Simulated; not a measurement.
Q: These are the eigenvalues of the occupied orbitals of an atom or ion with whole-number occupations (eV). All-electron calculation, scalar-relativistic Kohn-Sham, BLYP, spin-polarised, spherical densities, point nucleus. Program: a radial shooting solver on a logarithmic mesh with Libxc functionals.

orbital  eigenvalue
1s down   -116134.0
1s up     -116134.0
2s up     -21724.88
2s down   -21724.88
2p up     -18038.11
2p down   -18038.10
3s up     -5494.811
3s down   -5494.544
3p up     -4472.028
3p down   -4471.750
3d up     -3587.949
3d down   -3587.733
4s up     -1409.842
4s down   -1409.661
4p up     -1075.947
4p down   -1075.796
4d up     -740.9957
4d down   -740.8322
4f up     -385.9578
4f down   -385.6974
5s up     -323.8593
5s down   -322.9526
5p up     -220.8627
5p down   -219.6434
5d up     -112.8090
5d down   -111.2589
6s up      -61.8874
6s down    -60.2264
6p up      -36.7903
6p down    -35.4863
5f up      -17.0819
6f up       -3.1192

Which element is it, and in what charge state? The configuration may be excited. Open shells, if any, are filled with parallel spins first.

A: Z = 92, uranium, charge +1: U+ in [Rn] 5f3 6f2. The list shows which subshells hold electrons but not how many an open one holds; the 1s level, -4267.8 hartree, gives Z - s = 92.4 by -(Z - s)^2/2, which with screening and relativity narrows Z to a few neighbours, and the depths of the outer levels then fix element, charge and occupations together.

Time and hardware: the run behind this took 0.37 s (wall time) on one thread (processor not recorded).
